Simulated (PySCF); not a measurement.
Molecule: `B[C@H]([SiH3])CF`, C2H8BFSi.

Geometry:
```json
{"atom": "B1", "x (Å)": "0.012", "y (Å)": "1.589", "z (Å)": "0.033"}
{"atom": "C2", "x (Å)": "-0.423", "y (Å)": "0.169", "z (Å)": "0.424"}
{"atom": "Si3", "x (Å)": "1.357", "y (Å)": "-0.575", "z (Å)": "0.253"}
{"atom": "C4", "x (Å)": "-1.359", "y (Å)": "-0.599", "z (Å)": "-0.475"}
{"atom": "F5", "x (Å)": "-1.225", "y (Å)": "-1.962", "z (Å)": "-0.287"}
{"atom": "H6", "x (Å)": "0.083", "y (Å)": "1.902", "z (Å)": "-1.137"}
{"atom": "H7", "x (Å)": "0.367", "y (Å)": "2.380", "z (Å)": "0.874"}
{"atom": "H8", "x (Å)": "-0.681", "y (Å)": "0.050", "z (Å)": "1.489"}
{"atom": "H9", "x (Å)": "2.376", "y (Å)": "0.519", "z (Å)": "0.346"}
{"atom": "H10", "x (Å)": "1.494", "y (Å)": "-1.219", "z (Å)": "-1.082"}
{"atom": "H11", "x (Å)": "1.601", "y (Å)": "-1.544", "z (Å)": "1.356"}
{"atom": "H12", "x (Å)": "-2.410", "y (Å)": "-0.339", "z (Å)": "-0.260"}
{"atom": "H13", "x (Å)": "-1.157", "y (Å)": "-0.376", "z (Å)": "-1.536"}
```

Spin–spin couplings on one PBE0-D3(BJ)/def2-SVP geometry, PySCF, gas phase, non-relativistic, equivalent pairs averaged (spin–dipole term only in couplings to heteroatoms); isotopes 29Si, 1H, 13C, 11B, 19F; basis pcJ-1.

How do the couplings (Hz) change with the functional? Times are CPU seconds on 1 thread of an Arm Neoverse V1, shared host.

Results:


```tsv
functional	functions	1J(Si3,H9)	1J(C4,H12)	1J(C4,H13)	1J(C2,H8)	1J(B1,H6)	1J(C4,F5)	1J(C2,C4)	core-s
HF	219	-261.7	192.5	190.5	161.7	151.4	-122.4	68.4	33
LDA	219	-186.8	121.6	118.9	109.6	106.5	-241.6	23.0	19
PBE	219	-205.8	145.3	142.9	128.6	128.6	-254.0	32.4	29
KT2	219	-234.6	154.5	151.5	135.7	134.0	-250.4	23.1	29
PBE0	219	-212.7	150.7	148.3	131.8	130.3	-224.9	37.9	39
B97-2	219	-222.7	143.9	141.8	125.2	132.9	-218.4	37.1	38
BHandHLYP	219	-239.2	170.7	168.6	148.1	145.2	-192.7	48.8	44
CAM-B3LYP	219	-223.1	156.0	153.8	136.8	135.6	-215.0	39.8	56
```
